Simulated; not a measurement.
Several starts with the same atoms were relaxed. SiBr4, drawn as Br[Si](Br)(Br)Br. Multiplicity 1 throughout.

Atoms are numbered as in this geometry, which each start damages in one way:

```xyz
5

Br    -1.1405    -1.5015    -1.1364
Si     0.0047     0.0085    -0.0059
Br    -1.1460     1.8956     0.0797
Br     1.9608     0.3458    -0.9805
Br     0.3211    -0.7484     2.0431
```
Charge 0, spin multiplicity 1.

Method: PBE0/def2-TZVP, restricted.

|  | start | first stationary point | final structure | point group | ΔE (kcal/mol) |
|---|---|---|---|---|---|
| A | all coordinates scaled by 0.88 | minimum | same bonds | Td | 0.1 |
| B | all coordinates scaled by 1.25 | not tested | same bonds | Td | 0.0 |
| C | bond Si2-Br5 stretched by 0.5 A | not tested | same bonds | Td | 0.0 |
| D | every atom displaced at random, sigma 0.30 A | minimum | same bonds | Td | 0.1 |
| E | every atom displaced at random, sigma 0.10 A | minimum | same bonds | Td | 0.1 |

ΔE is the electronic energy of the final structure above the lowest one found. All five starts end in the same tetrahedral structure, so the differences of 0.1 kcal/mol are numerical noise. Bonds are judged by distance (1.2 times the sum of covalent radii, 1.32 for bridging hydrogen, 1.5 where pieces are held stiffly; atoms across a flat four-ring of two O, N, S or halogen bridges, and doubly bridged s-block atoms, are not joined). A few starts can't show that the lowest structure is among them.
